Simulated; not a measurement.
**Which is lower?**

The two ends of one reaction step of CH₆AlNO, closed shell (PBE0-D4/def2-TZVP).

A:

Al1  (-0.996, 0.033, 1.479)
N2  (0.547, 0.215, 0.176)
C3  (0.321, -0.260, -1.199)
O4  (-1.410, 1.566, 1.757)
H5  (0.557, 1.236, 0.216)
H6  (-1.209, -1.524, 1.688)
H7  (1.444, -0.115, 0.520)
H8  (1.131, 0.026, -1.871)
H9  (0.224, -1.346, -1.195)
H10  (-0.610, 0.170, -1.569)
(Å)

B:

```tsv
atom	x (Å)	y (Å)	z (Å)
Al1	-0.4815	-0.0316	1.4218
N2	0.4361	-0.6865	0.0598
C3	0.5793	-0.1861	-1.2891
O4	-1.3860	1.3968	1.2891
H5	-1.4672	1.9360	0.5059
H6	-0.4697	-0.7828	2.8040
H7	0.9559	-1.5404	0.2012
H8	1.6197	0.0527	-1.5408
H9	0.2095	-0.8935	-2.0413
H10	0.0041	0.7354	-1.4107
```

Basis: def2-TZVPP; cores frozen in the correlated methods. B3LYP uses VWN-RPA correlation.

Problem. Which structure is lower at CCSD(T), and by how much? (Judge from chemistry; the value comes from the calculation.)

Solution. By the calculation: B, by 43.50 kcal/mol (electronic energy, against the other). By their contacts, A is CH₆AlNO ([CH3][NH2][AlH][O]) and B is CH₆AlNO ([CH3][NH][AlH][OH]).

All methods give the same order:

```
      method  E(B) − E(A) (kcal/mol)
       SPW92                  -40.25
      PBE-D4                  -38.81
     BLYP-D4                  -38.59
   r2SCAN-D4                  -42.60
      B97M-V                  -43.62
     PBE0-D4                  -43.93
    B3LYP-D4                  -42.95
  r2SCAN0-D4                  -46.14
    BHLYP-D4                  -48.09
CAM-B3LYP-D4                  -45.01
     wB97X-V                  -44.95
     wB97M-V                  -44.36
      B2PLYP                  -42.20
    PBE-QIDH                  -45.06
  RPA on PBE                  -41.30
          HF                  -53.51
         MP2                  -42.26
        CCSD                  -45.87
     CCSD(T)                  -43.50
```

No T1 diagnostic of these runs exceeds 0.019.

Labels in which every atom is bracketed show which atoms are joined, not bond orders.

For scale, one of the runs: CCSD(T)/def2-TZVPP, 219 basis functions, launched by `dft run in.yaml --threads 4 --pin off --events-out ev --progress --plain --max-ram 9574MiB`. The run took 60 s on 4 CPU threads of an Arm Neoverse V1 (shared host), with 3.4 GiB of host memory at its peak.
